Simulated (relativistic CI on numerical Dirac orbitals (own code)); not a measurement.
Th LVI: q coefficients and field-shift factors

Computed by Dirac-Coulomb-Breit CI, orbitals from a KLI potential per configuration, derivatives by finite differences, unscaled Slater integrals, QED left out (own radial code, finite nucleus).

Configurations in the expansion (outside the closed core [Ar] 3d10): 4s²4p⁵, 4s4p⁶, 4s²4p⁴4d, 4s²4p⁴4f, 4s4p⁵4d, 4s4p⁵4f. Double excitations out of closed p, d and f shells are left out; levels of such configurations are missing from the list, as are those of other unlisted configurations, and high levels can miss mixing partners.

With x = (α/α₀)² − 1 an excitation energy changes as ω = ω₀ + qx; K = 2q/ω₀ is the relative enhancement. Terms are leading LS components, so labels can repeat. The field-shift factor is F = δν/δ⟨r²⟩ for the transition from the lowest level.

Lowest level 4s²4p⁵ ²P°3/2.

```
         Level  ω₀ (cm⁻¹)   q (cm⁻¹)      K  F (GHz/fm²)
4s²4p⁴4d ⁴D3/2    1687121     108600  0.129         54.3
4s²4p⁴4d ⁴D5/2    1720891     120700   0.14         53.8
4s²4p⁴4d ⁴P1/2    1726650     122000  0.141         21.5
4s²4p⁴4d ²F7/2    1738695     108400  0.125         51.7
4s²4p⁴4d ²D3/2    1835723     118100  0.129           55
4s²4p⁴4d ²F7/2    2139258     570400  0.533         79.9
4s²4p⁴4d ⁴F9/2    2148156     568400  0.529         78.8
 4s²4p⁵ ²P°1/2    2169163  2.954e+06   2.72        -1240
4s²4p⁴4d ²P1/2    2198486     607200  0.552        -69.1
4s²4p⁴4d ²D5/2    2297176     574300    0.5           86
4s²4p⁴4d ²P3/2    2362324     591800  0.501         76.9
4s²4p⁴4d ²D5/2    2399737     598100  0.498         67.5
   4s4p⁶ ²S1/2    3444882  3.212e+06   1.86        -9810
```

At this charge energies of transitions that change n are usually good to better than 1 %, and those within a shell (Δn = 0) to a few per cent.
